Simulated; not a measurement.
Hs VIII, configuration [Rn] 5f14 6d1.

Calculated with a radial shooting solver on a logarithmic mesh with Libxc functionals: scalar-relativistic Kohn-Sham, LDA (Slater exchange, VWN5 correlation), spin-polarised, spherical densities, finite nucleus; open shells are filled with parallel spins first (spin-orbit coupling, left out, can overturn this in heavy ions); Fermi nuclear charge, rms radius 5.97 fm (estimated from 0.836 A^(1/3) + 0.57 fm).

Energy parts (hartree):
part                        energy
total                  -42494.5574
kinetic                 54554.2764
electron-nucleus      -111429.5526
Hartree                 14994.2518
exchange-correlation     -613.5330

Orbitals (lengths in bohr, moments of r in powers of bohr; r(max) is where P^2 peaks):
| orbital | occ. | eigenvalue (hartree) | r(max) |
|---|---|---|---|
| 1s up | 1 | -6397.707 | 0.005810 |
| 1s down | 1 | -6397.707 | 0.005810 |
| 2s up | 1 | -1281.925 | 0.03685 |
| 2s down | 1 | -1281.923 | 0.03685 |
| 2p up | 3 | -989.0457 | 0.03348 |
| 2p down | 3 | -989.0442 | 0.03348 |
| 3s up | 1 | -342.2444 | 0.1060 |
| 3s down | 1 | -342.2437 | 0.1060 |
| 3p up | 3 | -263.6465 | 0.1133 |
| 3p down | 3 | -263.6458 | 0.1133 |
| 3d up | 5 | -212.0171 | 0.09359 |
| 3d down | 5 | -212.0160 | 0.09359 |
| 4s up | 1 | -97.84159 | 0.2349 |
| 4s down | 1 | -97.84026 | 0.2349 |
| 4p up | 3 | -72.35951 | 0.2599 |
| 4p down | 3 | -72.35822 | 0.2599 |
| 4d up | 5 | -52.70509 | 0.2625 |
| 4d down | 5 | -52.70361 | 0.2625 |
| 4f up | 7 | -33.88050 | 0.2218 |
| 4f down | 7 | -33.87910 | 0.2218 |
| 5s up | 1 | -26.73338 | 0.4703 |
| 5s down | 1 | -26.73051 | 0.4703 |
| 5p up | 3 | -18.31995 | 0.5344 |
| 5p down | 3 | -18.31722 | 0.5344 |
| 5d up | 5 | -11.29330 | 0.5902 |
| 5d down | 5 | -11.29016 | 0.5902 |
| 5f up | 7 | -4.84315 | 0.6689 |
| 5f down | 7 | -4.83623 | 0.6687 |
| 6s up | 1 | -7.09664 | 0.9499 |
| 6s down | 1 | -7.08257 | 0.9492 |
| 6p up | 3 | -4.90272 | 1.145 |
| 6p down | 3 | -4.87856 | 1.143 |
| 6d up | 1 | -3.09680 | 1.443 |
| 6d down | 0 | -3.06367 | 1.439 |
| 7s up | 0 | -2.82965 | 1.973 |
| 7s down | 0 | -2.79668 | 1.974 |
| 7p up | 0 | -2.18169 | 2.396 |
| 7p down | 0 | -2.15659 | 2.404 |

The highest occupied level is 6d up at -84.268 eV. The density falls to 0.001 e/bohr^3 at r = 2.82 bohr. For comparison, the ionisation energy in NIST's Atomic Spectra Database is 91.7 eV (semi-empirical). In exact Kohn-Sham theory the highest level is minus the ionisation energy, but local and semilocal functionals leave it too shallow, through self-interaction and a potential that decays too fast; potentials with the right tail come closer. The electron density at the nucleus is 2.807e+07 e/bohr^3 (large components only). The spin density at the nucleus is -42.53 e/bohr^3 (1s -0.49, 2s -2.39, 3s 0.66, 4s 0.94, 5s -0.03, 6s -41.21). Spin moment in Bohr magnetons: 1.

Run time: the calculation behind this needed 0.39 s of wall time on one thread (processor not recorded).
